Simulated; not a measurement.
Reaction (redistribution): `C[C@H]1[SiH2][Si@@H]1F` + `BNCC` → `CC1[SiH2][SiH2]1` + `BNC(C)F`

Computed with an electronic-structure code on PBE0-D4/def2-TZVP structures; ΔE is electronic, products minus reactants. CCSD(T)/CBS is the MP2 limit (def2-TZVPP, def2-QZVPP) plus CCSD(T) − MP2 in def2-TZVPP, frozen cores. Functionals use def2-TZVPP. Each species was taken in one conformer, which may not be the lowest.

`C[C@H]1[SiH2][Si@@H]1F`:

Cartesian coordinates in Å:
```
C 0.123 -1.416 -0.796
C -0.172 0.038 -0.483
Si -1.044 0.668 1.120
Si 0.997 1.218 0.372
F 1.396 2.568 -0.388
H 0.621 -1.911 0.041
H 0.778 -1.512 -1.667
H -0.793 -1.976 -1.003
H -0.668 0.561 -1.309
H -2.293 1.438 0.905
H -1.162 -0.306 2.234
H 2.217 0.632 0.974
```

`BNCC`:

Z-matrix (Å, degrees):
```
C
N 1 1.448
C 1 1.517 2 112.7
H 1 1.092 2 107.3 3 -121.6
H 1 1.097 2 109.8 3 122.5
B 2 1.383 1 127.1 3 117.0
H 2 1.009 1 113.6 3 -61.7
H 3 1.094 1 111.1 2 59.7
H 3 1.092 1 110.7 2 -60.3
H 3 1.093 1 110.7 2 179.3
H 6 1.197 2 118.9 1 -179.2
H 6 1.199 2 118.9 1 0.9
```

`CC1[SiH2][SiH2]1`:

Cartesian coordinates in Å:
```
C -1.468 -0.240 -0.587
C 0.013 0.089 -0.559
Si 1.256 -0.950 0.440
Si 0.768 1.219 0.773
H -1.844 -0.478 0.411
H -2.058 0.602 -0.962
H -1.674 -1.105 -1.224
H 0.417 0.331 -1.545
H 2.466 -1.434 -0.268
H 0.656 -1.975 1.329
H -0.147 1.596 1.878
H 1.615 2.346 0.314
```

`BNC(C)F`:

```xyz
12

B     0.220   -1.960    0.560
N    -0.125   -0.615    0.630
C     0.474    0.442   -0.110
C    -0.529    1.396   -0.704
F     1.309    1.175    0.731
H     1.077   -2.292   -0.206
H    -0.361   -2.742    1.253
H    -0.843   -0.306    1.270
H     1.116   -0.005   -0.873
H    -0.016    2.209   -1.219
H    -1.169    0.873   -1.416
H    -1.154    1.825    0.083
```

```
                 species  PBE0-D4 energy (Eh)
`C[C@H]1[SiH2][Si@@H]1F`           -758.93489
                  `BNCC`           -160.52050
      `CC1[SiH2][SiH2]1`           -659.67480
               `BNC(C)F`           -259.72161
```

Work out ΔE.

ΔE = (-659.67480) + (-259.72161) − (-758.93489) − (-160.52050) = 0.05898 Eh = +1.60 eV. CCSD(T)/CBS gives +1.72 eV.

Largest T1 diagnostic among the species: 0.012.

Wall-clock times of runs on species here (12 atoms): PBE0-D4/def2-TZVPP single point (4 runs), 3.3 to 3.8 s each; PBE0-D4/def2-TZVP relaxation (4 runs), 24 to 29 s each; MP2/def2-QZVPP single point (4 runs), 21 to 39 s each; PBE0-D4/def2-TZVP vibrational analysis (2 runs), 2.6 to 2.9 min each; CCSD(T)/def2-TZVPP single point (4 runs), 77 s to 3.5 min each. They ran on 2 to 4 threads of various AMD EPYC and Arm Neoverse processors (where recorded). Some hosts were shared, so the times are rough. The program was a development build.
